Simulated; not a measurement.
In, configuration [Kr] 4d10 5s2 5p1.

Method: scalar-relativistic Kohn-Sham, PW91, spin-polarised, spherical densities, finite nucleus; open shells are filled with parallel spins first (spin-orbit coupling, left out, can overturn this in heavy ions); Fermi nuclear charge, rms radius 4.6156 fm; computed with a radial shooting solver on a logarithmic mesh with Libxc functionals.

Energy parts (eV):
| part | energy |
|---|---|
| total | -160067.762 |
| kinetic | 166829.271 |
| electron-nucleus | -387003.128 |
| Hartree | 64470.626 |
| exchange-correlation | -4364.530 |

Orbitals (lengths in bohr, moments of r in powers of bohr; r(max) is where P^2 peaks):
orbital,occ.,eigenvalue (eV),r(max)
1s up,1,-27756.17,0.01922
1s down,1,-27756.16,0.01922
2s up,1,-4156.013,0.1086
2s down,1,-4156.013,0.1086
2p up,3,-3730.706,0.08691
2p down,3,-3730.700,0.08691
3s up,1,-788.5541,0.3155
3s down,1,-788.5465,0.3155
3p up,3,-649.2520,0.3088
3p down,3,-649.2433,0.3088
3d up,5,-432.8409,0.2582
3d down,5,-432.8341,0.2582
4s up,1,-119.6418,0.7696
4s down,1,-119.6281,0.7696
4p up,3,-78.1220,0.8157
4p down,3,-78.1053,0.8158
4d up,5,-18.6457,0.9310
4d down,5,-18.5718,0.9307
5s up,1,-8.5165,2.163
5s down,1,-7.9273,2.141
5p up,1,-2.8231,2.861
5p down,0,-2.1726,2.835

The highest occupied level is 5p up at -2.823 eV. The spin density at the nucleus is -1.030 e/bohr^3 (1s -0.044, 2s 0.020, 3s 0.005, 4s 0.020, 5s -1.033). For comparison, the ionisation energy in NIST's Atomic Spectra Database is 5.786 eV (measured). In exact Kohn-Sham theory the highest level is minus the ionisation energy, but local and semilocal functionals leave it too shallow, through self-interaction and a potential that decays too fast; potentials with the right tail come closer.

Timing: the calculation behind this needed 0.36 s on one thread (processor not recorded).
